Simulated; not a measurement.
Reactions of CH₄ClFOSn (`[OH][SnH]([Cl])[CH2]F`).

Computed with an electronic-structure code on PBE0-D4/def2-TZVP structures; ΔE is electronic, products minus reactants. CBS: MP2 limit from def2 TZ/QZ plus the TZ coupled-cluster correction, frozen cores. This one scheme is used for every species. Elements past krypton have def2 core potentials. For Sn outer-core shells are correlated without core-valence functions, which leaves a few kJ/mol of doubt a bond. Each species was taken in one conformer, which may not be the lowest.

```
                                                                         reaction  CCSD(T)/CBS(def2) (kcal/mol)
           `[OH][SnH]([Cl])[CH2]F` + NH₃ → `[NH2][SnH]([OH])[Cl]` + fluoromethane                          -9.0
                          `[OH][SnH]([Cl])[CH2]F` + H₂ → `F[CH2][SnH2][Cl]` + H₂O                           2.6
            `[OH][SnH]([Cl])[CH2]F` + HCl → `[OH][SnH]([Cl])[Cl]` + fluoromethane                         -29.2
                         `[OH][SnH]([Cl])[CH2]F` → fluoromethane + `[OH][Sn][Cl]`                         -16.4
`[OH][SnH]([Cl])[CH2]F` + `[CH3][AlH][SH]` → `[CH3][AlH][S]CF` + `[OH][SnH2][Cl]`                             ?
                 `[OH][SnH]([Cl])[CH2]F` + `C=CCO` → `C=CCOCF` + `[OH][SnH2][Cl]`                             ?
```

Fill in the missing values. (Estimate.)

The calculation gave: `[OH][SnH]([Cl])[CH2]F` + `[CH3][AlH][SH]` → `[CH3][AlH][S]CF` + `[OH][SnH2][Cl]`: +5.6 kcal/mol; `[OH][SnH]([Cl])[CH2]F` + `C=CCO` → `C=CCOCF` + `[OH][SnH2][Cl]`: +2.2 kcal/mol.

Largest T1 diagnostic: 0.017, for `[OH][Sn][Cl]`.

Wall times of runs on species here (2 to 13 atoms): PBE0-D4/def2-TZVP vibrational analysis (11 runs), 0.15 s to 2.4 min each; PBE0-D4/def2-TZVP relaxation (15 runs), 0.15 to 95 s each. They ran on 2 to 4 threads of various AMD EPYC and Arm Neoverse processors (where recorded). Some hosts were shared with other jobs. The program was a development build.
